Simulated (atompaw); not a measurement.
## Cutoff test, Pr, PAW (atompaw)

Pr (Z = 59), PAW, made with atompaw 4.2.0.5 (PBE, scalar-relativistic). Core [Kr] 4d10 5s2, reference 4f3 5p6 5d0 6s0 6p0 (charge +2). Waves: 6s (bound, empty): rc 3.00 bohr; 6s channel at 0.7 Ry: rc 3.00 bohr; 5p (bound): rc 3.00 bohr; 6p (bound, empty): rc 3.00 bohr; 5d (bound, empty): rc 3.00 bohr; 5d channel at 0.4 Ry: rc 3.00 bohr; 4f (bound): rc 1.10 bohr; 4f channel at 1.85 Ry: rc 1.10 bohr. Local part: ultrasoft scheme with l = 4 at -0.5 Ry, radius 2.70 bohr. Core correction: smooth core density matched at 2.80 bohr. Augmentation charge: sinc compensation charge, radius 2.60 bohr; PAW radius 3.00 bohr; waves and projectors: custom polynom vanderbiltortho.

The pseudo-atom Hamiltonian at the reference potential is diagonalised in spherical Bessel functions j_l(qr) that vanish at 20 bohr, with q² up to the cutoff. All-electron valence levels (Ry): 6s -0.9693, 5p -2.5094, 6p -0.6998, 5d -0.9925, 4f -1.0172.

How do the lowest levels (Ry) of each channel move with the cutoff, and are there ghosts?

```json
{"cutoff (Ry)": "8", "s #1": "-4.4569", "s #2": "-0.9690", "p #1": "-2.5080", "p #2": "-0.6995", "d #1": "-0.9897", "f #1": "-0.3142", "Σ f·Δε (mRy)": "2117.0"}
{"cutoff (Ry)": "18", "s #1": "-4.4707", "s #2": "-0.9693", "p #1": "-2.5094", "p #2": "-0.6998", "d #1": "-0.9925", "f #1": "-0.3219", "Σ f·Δε (mRy)": "2086.2"}
{"cutoff (Ry)": "30", "s #1": "-4.4709", "s #2": "-0.9693", "p #1": "-2.5094", "p #2": "-0.6998", "d #1": "-0.9925", "f #1": "-0.3322", "Σ f·Δε (mRy)": "2054.9"}
{"cutoff (Ry)": "50", "s #1": "-4.4709", "s #2": "-0.9693", "p #1": "-2.5094", "p #2": "-0.6998", "d #1": "-0.9925", "f #1": "-0.5172", "Σ f·Δε (mRy)": "1499.8"}
{"cutoff (Ry)": "80", "s #1": "-4.4709", "s #2": "-0.9693", "p #1": "-2.5094", "p #2": "-0.6998", "d #1": "-0.9925", "f #1": "-0.9881", "Σ f·Δε (mRy)": "87.1"}
{"cutoff (Ry)": "120", "s #1": "-4.4709", "s #2": "-0.9693", "p #1": "-2.5094", "p #2": "-0.6998", "d #1": "-0.9925", "f #1": "-1.0115", "Σ f·Δε (mRy)": "16.9"}
{"cutoff (Ry)": "180", "s #1": "-4.4709", "s #2": "-0.9693", "p #1": "-2.5094", "p #2": "-0.6998", "d #1": "-0.9925", "f #1": "-1.0167", "Σ f·Δε (mRy)": "1.4"}
{"cutoff (Ry)": "300", "s #1": "-4.4709", "s #2": "-0.9693", "p #1": "-2.5094", "p #2": "-0.6998", "d #1": "-0.9925", "f #1": "-1.0171", "Σ f·Δε (mRy)": "0.2"}
{"cutoff (Ry)": "400", "s #1": "-4.4709", "s #2": "-0.9693", "p #1": "-2.5094", "p #2": "-0.6998", "d #1": "-0.9925", "f #1": "-1.0171", "Σ f·Δε (mRy)": "0.0"}
```

Result: ghost state, extra bound levels that the all-electron valence spectrum of the same l lacks: s at -60.8 eV (a true bound ghost makes a file unfit for plane-wave use); 10 mRy is reached at 140 Ry and 1 mRy at 230 Ry.

The atompaw run behind this took 6.3 s of wall time on one thread (processor not recorded).
